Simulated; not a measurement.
Reactions of CH₈OSSi₂ (`[SiH3]OC([SiH3])S`).

Calculated with an electronic-structure code (gas phase, PBE0-D4/def2-TZVP geometries, no zero-point term in ΔE). CBS: MP2 limit from def2 TZ/QZ plus the TZ coupled-cluster correction, frozen cores. This one scheme is used for every species, atoms too. Open shells (•) are unrestricted, without spin–orbit coupling. Spin–orbit coupling would lower the free atoms: a little for C, O, S, Si. For Ge, Se outer-core shells are correlated without core-valence functions, so the limit isn't a true one: a few kJ/mol of doubt a bond, and 10 to 20 or more in all where bonds break to atoms. Scalar relativity is left out up to krypton. Each species was taken in one conformer, which may not be the lowest. Close contacts that the SMILES don't draw, and that count in the energies: S···Al 2.50 Å in `[AlH2][CH](S)O[SiH3]`.

Order these by ΔE at CCSD(T)/CBS, lowest first. (Best estimate.)
A. `[SiH3]OC([SiH3])S` → `OC([SiH3])([SiH3])S`
B. `[SiH3]OC([SiH3])S` + `[AlH2][SiH2]Cl` → `[SiH3][SiH2]Cl` + `[AlH2][CH](S)O[SiH3]`
C. `[SiH3]OC([SiH3])S` + `[OH][GeH2][SH]` → `[SiH3][O][GeH2][SH]` + `OC([SiH3])S`
D. `[SiH3]OC([SiH3])S` + `NBF` → `FBN[SiH3]` + `OC([SiH3])S`
E. `[SiH3]OC([SiH3])S` → `OC([SiH3])S` + `[SiH2]`
F. `[SiH3]OC([SiH3])S` → C• + 8 H• + O• + S• + 2 Si•
G. `[SiH3]OC([SiH3])S` + `[OH][AlH][SH]` → `[SiH3][AlH][SH]` + `OC(S)O[SiH3]`
H. `[SiH3]OC([SiH3])S` + `CC[SeH]` → `CC[Se][SiH3]` + `[SiH3]OCS`

H (-0.68 eV), B (-0.21 eV), C (0.00 eV), D (+0.61 eV), A (+0.98 eV), G (+1.80 eV), E (+3.49 eV), F (+43.94 eV).

Largest T1 diagnostic: 0.014, for `[SiH2]`.

Wall-clock times of runs on species here (3 to 13 atoms): PBE0-D4/def2-TZVP relaxation (17 runs), 1.3 to 58 s each; PBE0-D4/def2-TZVP vibrational analysis (14 runs), 0.9 s to 3.2 min each. They ran on 2 to 4 threads of various AMD EPYC, Arm Neoverse and Intel Xeon processors (where recorded). Some hosts were shared, so the times are rough. The program was a development build.
